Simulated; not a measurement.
`BC(C)(C)F` and `BC(C)(C)Cl` differ in one atom or group.

PBE0-D4/def2-TZVP geometries, multiplicity 1.

```json
{"property": "HOMO–LUMO gap (PBE/def2-TZVPP) / eV", "`BC(C)(C)F`": "4.20"}
{"property": "HOMO energy (ωB97M-V/def2-TZVPP) / eV", "`BC(C)(C)F`": "-10.76"}
{"property": "LUMO energy (PBE0/def2-TZVPP) / eV", "`BC(C)(C)F`": "-1.66"}
{"property": "HOMO–LUMO gap (B3LYP/def2-TZVPP) / eV", "`BC(C)(C)F`": "6.31"}
{"property": "size of the dipole moment (ωB97M-V/def2-TZVPP) / D", "`BC(C)(C)F`": "1.88"}
{"property": "LUMO energy (ωB97M-V/def2-TZVPP) / eV", "`BC(C)(C)F`": "0.25"}
```

**Question.** Give the same properties after the change, and the shifts. (Estimate.)

**Answer.** The calculation gave: 
```
                                          property  `BC(C)(C)Cl`  shift
               HOMO–LUMO gap (PBE/def2-TZVPP) / eV          5.72   1.52
             HOMO energy (ωB97M-V/def2-TZVPP) / eV        -10.73   0.03
                LUMO energy (PBE0/def2-TZVPP) / eV         -0.35   1.31
             HOMO–LUMO gap (B3LYP/def2-TZVPP) / eV          7.68   1.37
size of the dipole moment (ωB97M-V/def2-TZVPP) / D          2.25   0.37
             LUMO energy (ωB97M-V/def2-TZVPP) / eV          1.67   1.42
```

With PBE0 the HOMO falls by 0.08 eV and the LUMO rises by 1.31 eV, so the gap widens by about 1.39 eV. PBE moves the HOMO by -0.30 eV and ωB97M-V by 0.03 eV. Dipoles are sizes alone; their direction can turn.

B3LYP here is the variant with VWN-RPA as its local correlation; programs differ in this.

Positive LUMOs are unbound, so they and the gaps depend on the basis.

Wall times of runs on species here (13 atoms): PBE0-D4/def2-TZVPP single point (2 runs), 2.9 to 3.3 s each; B97M-V/def2-TZVPP single point, 10 s; wB97M-V/def2-TZVPP single point (2 runs), 11 to 13 s each; PBE0-D4/def2-TZVP relaxation (2 runs), 31 to 39 s each; PBE0-D4/def2-TZVP vibrational analysis, 2.8 min. They ran on 4 threads of Arm Neoverse V1. The hosts were shared, so the times are rough. The program was a development build.
